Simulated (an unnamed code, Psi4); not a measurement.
Input for the unnamed code:
Unnamed-code input:
```yaml
crystal:
  periodic: [false, false, false]
  atoms:
    - {symbol: C, position_ang: [2.96317956, 1.18476801, 0.62094433]}
    - {symbol: C, position_ang: [2.58051972, 0.14879604, -0.42069068]}
    - {symbol: C, position_ang: [3.12348349, -1.23577095, -0.11563124]}
    - {symbol: O, position_ang: [1.13701180, 0.07292265, -0.49535854]}
    - {symbol: B, position_ang: [-0.00067885, -0.11858499, -0.06626367]}
    - {symbol: O, position_ang: [-1.13873377, -0.37372545, 0.32727405]}
    - {symbol: C, position_ang: [-2.58114361, -0.25777885, 0.35979258]}
    - {symbol: C, position_ang: [-2.94966756, 1.17557007, 0.69798031]}
    - {symbol: C, position_ang: [-3.13467295, -0.71885513, -0.97658708]}
    - {symbol: H, position_ang: [4.04299618, 1.30141968, 0.62563662]}
    - {symbol: H, position_ang: [2.64416335, 0.87004232, 1.61190495]}
    - {symbol: H, position_ang: [2.51665836, 2.14926755, 0.39275740]}
    - {symbol: H, position_ang: [2.88638168, 0.47338748, -1.42173933]}
    - {symbol: H, position_ang: [2.78595596, -1.95695273, -0.85557903]}
    - {symbol: H, position_ang: [4.20888899, -1.20479628, -0.13904308]}
    - {symbol: H, position_ang: [2.80656929, -1.56437349, 0.87144688]}
    - {symbol: H, position_ang: [-2.88903868, -0.93752440, 1.16238597]}
    - {symbol: H, position_ang: [-4.02838961, 1.25012099, 0.80012942]}
    - {symbol: H, position_ang: [-2.62858199, 1.85177994, -0.09098790]}
    - {symbol: H, position_ang: [-2.49586615, 1.48280959, 1.63679764]}
    - {symbol: H, position_ang: [-2.81582930, -0.05320582, -1.77532808]}
    - {symbol: H, position_ang: [-2.80706180, -1.72991203, -1.20459058]}
    - {symbol: H, position_ang: [-4.21986813, -0.71309059, -0.93264588]}
basis:
  gaussian:
    orbitals: STO-3G
total_charge: 1
magnetization: {spin_polarized: false}
correlation: {method: ccsd_t, electrons: outside_noble_gas}
accuracy: high
```

Write the same job for Psi4.

One answer among several that fit: 
```
memory 2 GB

molecule mol {
1 1
  C     2.963180    1.184768    0.620944
  C     2.580520    0.148796   -0.420691
  C     3.123483   -1.235771   -0.115631
  O     1.137012    0.072923   -0.495359
  B    -0.000679   -0.118585   -0.066264
  O    -1.138734   -0.373725    0.327274
  C    -2.581144   -0.257779    0.359793
  C    -2.949668    1.175570    0.697980
  C    -3.134673   -0.718855   -0.976587
  H     4.042996    1.301420    0.625637
  H     2.644163    0.870042    1.611905
  H     2.516658    2.149268    0.392757
  H     2.886382    0.473387   -1.421739
  H     2.785956   -1.956953   -0.855579
  H     4.208889   -1.204796   -0.139043
  H     2.806569   -1.564373    0.871447
  H    -2.889039   -0.937524    1.162386
  H    -4.028390    1.250121    0.800129
  H    -2.628582    1.851780   -0.090988
  H    -2.495866    1.482810    1.636798
  H    -2.815829   -0.053206   -1.775328
  H    -2.807062   -1.729912   -1.204591
  H    -4.219868   -0.713091   -0.932646
}

set basis sto-3g
set reference rhf
set freeze_core true
set mp2_type conv
set scf_type pk
set puream true
set d_convergence 1e-8

energy('ccsd(t)')
print_variables()
```

Both were run: the unnamed code gave -405.188314 Eh and Psi4 -405.188314 Eh, 0.000 mEh apart.
